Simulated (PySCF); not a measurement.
# How methods differ on the ionisation energy of Md⁶⁶⁺

Md⁶⁶⁺ [Ar] 3d10 4s2 4p5 (2P) → Md⁶⁷⁺ [Ar] 3d10 4s2 4p4 (3P), as a difference of total energies. Calculation: PySCF 2.14, in an even-tempered Gaussian basis (17 s from 11 bohr⁻², ratio 2.5; 14 p from 14 bohr⁻², ratio 2.5; 7 d from 26 bohr⁻², ratio 2.5; 4 f from 71 bohr⁻², ratio 2.7; 4 g from 110 bohr⁻², ratio 2.7); the spin-free X2C one-electron Hamiltonian (Gaussian nucleus). Correlated levels: outer shells: [Ne] frozen; virtual orbitals above 40 to 60 times the deepest correlated orbital energy dropped. The calculations carry no spin-orbit coupling.

```tsv
method	ionisation energy (eV)
UHF	4941.4
LDA	4944.6
PBE	4943.8
PBE0	4943.7
r2SCAN	4943.9
MN15	4951.1
BP86	4944.7
MP2 (outer shells)	4943.2
SCS-MP2 (outer shells)	4943.0
```

Spin-orbit coupling is strong in these open shells (close to jj coupling). The scalar numbers leave it out and a first-order estimate fails, so it can dominate the gap to the real levels.

Breit and QED terms and the two-electron picture change are absent.

For comparison: 4800 ± 40 eV (theoretical estimate listed by NIST; NIST Atomic Spectra Database, ionization energies).
